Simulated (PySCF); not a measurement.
Si(All)(F)2(H) (C₃H₆F₂Si), SMILES F[SiH](CC=C)F. Heavy atoms are numbered as in [SiH:1]([F:2])([F:3])[CH2:4][CH:5]=[CH2:6]. Hydrogens are named by the atom that carries them.

Coordinates come from a B3LYP-D3(BJ)/def2-SVP optimisation. The values are those of a single conformer.

Method: PBE/def2-TZVP in PySCF.

Atomic charges (e), one atom of each kind:

| atom | meta-Löwdin | Mulliken | IAO | Löwdin |
|---|---|---|---|---|
| Si1 (SiH) | 1.28 | [?] | 1.45 | 0.08 |
| F2 | -0.48 | [?] | -0.51 | 0.02 |
| C4 (CH2) | -0.49 | -0.27 | -0.60 | -0.36 |
| C5 (CH) | -0.10 | -0.12 | -0.13 | -0.22 |
| C6 (CH2) | -0.28 | [?] | -0.33 | -0.22 |
| H on Si1 | -0.12 | -0.05 | -0.15 | -0.04 |
| H on C4 | 0.14 | [?] | 0.17 | 0.16 |
| H on C5 | 0.12 | 0.12 | 0.15 | 0.15 |
| H on C6 | 0.12 | 0.11 | 0.15 | 0.12 |

**Question.** Fill in the missing entries. (The exact figures need the calculation; the answer reports its results.)

**Answer.** 
- Si1 (SiH), Mulliken: 0.67
- F2, Mulliken: -0.28
- C6 (CH2), Mulliken: -0.27
- H on C4, Mulliken: 0.13

**Question.** Give the Mayer and Wiberg (Löwdin basis) orders of the bonds. (The exact figures need the calculation; the answer reports its results.)

**Answer.** 
```json
[
 {"bond": "Si1–F2", "Mayer": "1.14", "Wiberg": "1.73"},
 {"bond": "Si1–F3", "Mayer": "1.14", "Wiberg": "1.72"},
 {"bond": "Si1–C4", "Mayer": "0.98", "Wiberg": "1.10"},
 {"bond": "C4–C5", "Mayer": "0.99", "Wiberg": "1.28"},
 {"bond": "C5–C6", "Mayer": "1.95", "Wiberg": "2.17"}
]
```
